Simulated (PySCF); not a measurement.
F₂Mg, triplet, geometry from GFN2-xTB (such geometries of metal compounds can be far from the true shape) (a higher spin typed on purpose: for a closed-shell molecule this is an excited state).

Input for PySCF:
```python
from pyscf import gto, scf

mol = gto.M(
    atom='''
Mg    0.00000000    0.00000000    0.00000000
F     0.00000000    0.00000000    1.86475130
F    -0.00000000   -0.00000000   -1.86475130
''',
    basis='6-31g',
    spin=2,
    verbose=4,
)

mf = scf.UHF(mol)
mf.kernel()
```

Task: What is the computed <S^2> (HF/6-31G (PySCF))?

Result: 2.073

Task: Predict the HOMO energy from HF/6-31G.

Result: -5.93 eV

Task: What total energy does HF/6-31G give?

Result: -398.2991 Eh

Task: What dipole moment does HF/6-31G give?

Result: 0.00 D

These values belong to the state on which the SCF converged, which isn't shown to be the lowest.
